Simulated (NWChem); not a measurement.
System: AlAsH$_{3}$F$_{3}$; SMILES of its parts [AsH3].[F][Al]([F])[F]

The following NWChem deck was run.

```
start job
memory heap 200 mb stack 900 mb global 1100 mb
geometry units angstroms noautosym nocenter noautoz
  Al     0.000000     0.000000     1.147836
  F     -0.040838     1.658853     1.388463
  F      1.457027    -0.794060     1.388463
  F     -1.416190    -0.864793     1.388463
  As     0.000000     0.000000    -1.441145
  H      1.130608     0.691978    -2.185943
  H     -1.164575     0.633146    -2.185943
  H      0.033967    -1.325124    -2.185943
end
basis spherical
  Al library def2-svp
  F library def2-svp
  As library def2-svp
  H library def2-svp
end
dft
  xc hfexch
  iterations 150
end
property
  efieldgrad
end
task dft property
```

Parts of the log:

```
             Northwest Computational Chemistry Package (NWChem) 7.3.0
             --------------------------------------------------------

                             Geometry "geometry" -> ""
                             -------------------------

 Output coordinates in angstroms (scale by  1.889725989 to convert to a.u.)

  No.       Tag          Charge          X              Y              Z
 ---- ---------------- ---------- -------------- -------------- --------------
    1 Al                  13.0000     0.00000000     0.00000000     1.14783600
    2 F                    9.0000    -0.04083800     1.65885300     1.38846300
    3 F                    9.0000     1.45702700    -0.79406000     1.38846300
    4 F                    9.0000    -1.41619000    -0.86479300     1.38846300
    5 As                  33.0000     0.00000000     0.00000000    -1.44114500
    6 H                    1.0000     1.13060800     0.69197800    -2.18594300
    7 H                    1.0000    -1.16457500     0.63314600    -2.18594300
    8 H                    1.0000     0.03396700    -1.32512400    -2.18594300

 Effective nuclear repulsion energy (a.u.)     438.2658940576

  xc_inp: hfexch multiplicative factor not found.
                              NWChem Property Module
                              ----------------------

  itol2e modified to match energy
  convergence criterion.

                                 NWChem DFT Module
                                 -----------------

 Summary of "ao basis" -> "ao basis" (spherical)
 ------------------------------------------------------------------------------
       Tag                 Description            Shells   Functions and Types
 ---------------- ------------------------------  ------  ---------------------
 Al                         def2-svp                 8       18   4s3p1d
 F                          def2-svp                 6       14   3s2p1d
 As                         def2-svp                12       32   5s4p3d
 H                          def2-svp                 3        5   2s1p

  itol2e modified to match energy
  convergence criterion.

[...]

          -----------------------
          Electric field gradient
          -----------------------

 1 a.u. = 0.324123 10**(16) esu/cm**3  ( or statvolts/cm**2 ) = 0.97174 10**(22) v/m**2

 ------------------------------------------------------------
   Atom      X         Y         Z
 ------------------------------------------------------------
    1 Al   0.00000   0.00000   2.16910
 ------------------------------------------------------------

 Electric field gradient in molecular frame (a.u.)
         XX             YY             ZZ             XY             XZ             YZ
 ------------------------------------------------------------------------------------------
        0.290734       0.290733      -0.581467      -0.000001       0.000000      -0.000000

 Principal components (a.u.) and orientation
 of principal axis w.r.t. absolute frame                      Asymmetry parameter eta
 --------------------------------------------------------------------------------------
       -0.581467       0.290734       0.290733                       0.000003

       -0.000000       0.814895       0.579608
        0.000000      -0.579608       0.814895
        1.000000       0.000000      -0.000000

 ------------------------------------------------------------
   Atom      X         Y         Z
 ------------------------------------------------------------
    2 F   -0.07717   3.13478   2.62381
 ------------------------------------------------------------

 Electric field gradient in molecular frame (a.u.)
         XX             YY             ZZ             XY             XZ             YZ
 ------------------------------------------------------------------------------------------
        0.412257      -0.709275       0.297018       0.027626       0.002392      -0.097676

 Principal components (a.u.) and orientation
 of principal axis w.r.t. absolute frame                      Asymmetry parameter eta
 --------------------------------------------------------------------------------------
       -0.719348       0.412937       0.306410                       0.148089

       -0.024496       0.999697       0.002475
        0.995110       0.024620      -0.095659
        0.095691      -0.000120       0.995411

 ------------------------------------------------------------
   Atom      X         Y         Z
 ------------------------------------------------------------
    3 F    2.75338  -1.50056   2.62381
 ------------------------------------------------------------

 Electric field gradient in molecular frame (a.u.)
         XX             YY             ZZ             XY             XZ             YZ
 ------------------------------------------------------------------------------------------
       -0.452815       0.155798       0.297017       0.471824      -0.085786       0.046767

 Principal components (a.u.) and orientation
 of principal axis w.r.t. absolute frame                      Asymmetry parameter eta
 --------------------------------------------------------------------------------------
       -0.719346       0.412937       0.306409                       0.148089

        0.874038       0.478527      -0.084081
       -0.476341       0.878073       0.045687
        0.095691       0.000119       0.995411

 ------------------------------------------------------------
   Atom      X         Y         Z
 ------------------------------------------------------------
    4 F   -2.67621  -1.63422   2.62381
 ------------------------------------------------------------

[...]
```

Level: Hartree-Fock/def2-SVP. All runs use the structure optimised with PBE-D3(BJ)/def2-SVP. NWChem prints the field gradient with the sign opposite to the second derivative of the potential.
